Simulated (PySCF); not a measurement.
Atoms are numbered as in `[CH:1]#[C:2][Si@H:3]1[CH:4]=[C:5]([O:6][CH:7]=[O:8])[SiH2:9][O:10]1`. Hydrogens are named by the atom that carries them. Ha(Si9) is cis to C2 on the ring; Hb(Si9) is trans to C2 on the ring.

PySCF 2.14.0 with density-fitted response routines calculation with GFN2-xTB structure and shielding tensors at PBE0/pcSseg-1 (GIAO); no solvent model, non-relativistic Hamiltonian, one conformer.

Shifts are taken against calculated references (same method and geometry level): TMS for 13C, 1H, 29Si; 17O vs H2O.

| atoms | nucleus | count | δ (ppm) |
| --- | --- | --- | --- |
| H(Si3) | 1H | 1 | ? |
| C1 | 13C | 1 | ? |
| O10 | 17O | 1 | ? |
| C7 | 13C | 1 | 167.8 |
| H(C7) | 1H | 1 | ? |
| C2 | 13C | 1 | 89.6 |
| Hb(Si9) | 1H | 1 | ? |
| O8 | 17O | 1 | 411.2 |
| C5 | 13C | 1 | 171.0 |
| H(C4) | 1H | 1 | 6.50 |
| Si3 | 29Si | 1 | -39.1 |
| O6 | 17O | 1 | 286.9 |
| C4 | 13C | 1 | 130.1 |
| Si9 | 29Si | 1 | -53.5 |
| H(C1) | 1H | 1 | 1.98 |
| Ha(Si9) | 1H | 1 | 5.31 |

Estimate the values marked ?.

Results:


- C1: 101.9 ppm, terminal alkyne carbon; sp carbons lie upfield of alkene carbons because the cylindrical π system leaves one tensor component strongly shielded
- H(C7): 8.11 ppm, hydrogen on an ester carbonyl carbon
- H(Si3): 5.40 ppm, hydrogen on a silicon bonded to 2 C, O, in a 5-membered ring
- Hb(Si9): 5.25 ppm, hydrogen on a silicon bonded to C, O, in a 5-membered ring
- O10: 56.8 ppm, oxygen bonded to 2 Si, in a 5-membered ring

Shifts are as computed. Against solution values, carbons near 30 ppm lie about +3 ppm off and those near 130 ppm about +5 ppm. Of 1309 compounds with measured shifts, 239 miss one by over three times the rms of a fit or turn the order of signals round; such compounds aren't used in these exercises. Unscaled 17O shifts of doubly bonded oxygen tend to come out too high, by tens of ppm or more. Experimental scales use liquid or dissolved standards, which lie at an offset from isolated H2O (liquid H2O: subtract about 36 ppm).

The PBE0/pcSseg-1 NMR shielding run behind this (16 atoms in its input) needed 70 s on one thread of Arm Neoverse N1, with a peak memory of 0.94 GiB. The host was shared with other jobs, which can slow a run.
